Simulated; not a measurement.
Ideal-gas functions of C$_{2}$H$_{4}$GeO, SMILES `C#[C][GeH2][OH]` at 800 K and 1 bar, from a frequency run at PBE0-D4/def2-TZVP.

Molar mass 116.66 g/mol, point group Cs (symmetry number 1), electronic degeneracy 1, moments of inertia 41.411, 166.384, 201.307 u Å². Harmonic wavenumbers (cm⁻¹, unscaled): 90, 133, 217, 323, 530, 571, 669, 711, 724, 738, 786, 885, 937, 2152, 2158, 2171, 3467, 3898.

Use S(trans) = R[1.5 ln M + 2.5 ln T − 1.1517]; rotational temperatures θ = 24.2544 K / I; S(rot) = R[ln(√π/σ · √(T³/θAθBθC)) + 1.5]; for each mode x = 1.438777 ν̃/T, S = R[x/(eˣ − 1) − ln(1 − e⁻ˣ)] and H = RT x/(eˣ − 1); 1 cm⁻¹ = 0.0119627 kJ/mol; R = 8.31446 J/(mol·K).

By hand: the entropy, in J/(mol·K).

Translation 188.7. Rotation: θ = 0.5857, 0.1458, 0.1205 K, giving 119.6. Vibration, mode by mode: 23.46, 20.23, 16.19, 12.95, 9.02, 8.45, 7.26, 6.81, 6.68, 6.55, 6.10, 5.28, 4.89, 0.86, 0.85, 0.84, 0.12, 0.06, in all 136.6. Electronic 0.0. Sum 444.9 J/(mol·K).

By hand: H − E and G − E in kJ/mol, counted from the electronic energy.

Zero-point energy ½ × 21160 × 0.0119627 = 126.6; thermal vibration 53.3; translation, rotation and pV give 4 RT = 26.6. H − E = 206.5 kJ/mol, and G − E = 206.5 − 800 × 444.9/1000 = -149.4 kJ/mol.

Vibration gives 31 % of the entropy, 43.7 J/(mol·K) of it from the modes under 150 cm⁻¹: soft modes count most, and the harmonic formula is weakest for them. The sum counts one conformer and one mirror image; others add a mixing term.

Wall-clock times of runs on this molecule (8 atoms): PBE0-D4/def2-TZVP relaxation, 29 s; PBE0-D4/def2-TZVP vibrational analysis, 2.4 min. They ran on 2 threads of Arm Neoverse V1. The hosts were shared, so the times are rough. The program was a development build.
